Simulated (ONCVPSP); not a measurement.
How hard is this tantalum (Ta) ONCV potential?

ONCVPSP 4.0.1 input, shortened (lines: element, Z, core and valence counts, functional; n l f; lmax; l rc ep ncon nbas qcut; lloc lpopt rc5 dvloc0; l nproj debl; icmod fcfact rcfact), PBEsol, scalar-relativistic:

```
  Ta 73.00   10    4  -116133      upf
    1    0    2.00
    2    0    2.00
    2    1    6.00
    3    0    2.00
    3    1    6.00
    3    2   10.00
    4    0    2.00
    4    1    6.00
    4    2   10.00
    4    3   14.00
    5    0    2.00
    5    1    6.00
    5    2    3.00
    6    0    2.00
    2
    0    1.75    0.00    5   10    5.40
    1    1.40    0.00    3    7    6.00
    2    1.85    0.00    3    7    5.10
    4    3    1.15    3.00
    0    3    2.40
    1    2    0.15
    2    2    2.90
    1    0.50    0.00
```

In the p channel the program set the typed energies aside and used -1.449, 0.250 Ha.

Q: For each optimised wave give the share of its norm inside rc, the residual kinetic energy above qcut (Ha) and the cutoffs (Ha) for errors of 10, 1, 0.1 and 0.01 mHa per electron.

A:

```csv
wave,norm inside rc,residual KE,10 mHa,1 mHa,0.1 mHa,0.01 mHa
5s,0.948,1.2e-03,10.3,15.1,86.9,101.3
6s,0.060,5.6e-04,5.7,13.4,27.7,98.5
s projector 3,0.086,2.7e-03,11.4,16.9,41.0,77.3
5p,0.646,1.5e-03,8.1,24.0,86.3,not reached
p projector 2,0.077,5.9e-04,7.0,16.2,34.0,86.3
5d,0.426,4.2e-04,9.1,12.0,23.1,57.4
d projector 2,0.119,3.4e-03,11.3,14.9,27.9,62.2
```

The occupied waves need 24 Ha and 87 Ha for 1 and 0.1 mHa. Its largest configuration-test error is -558 meV.

Time and hardware: the ONCVPSP run behind this took 6.1 s of wall time on one thread (processor not recorded).
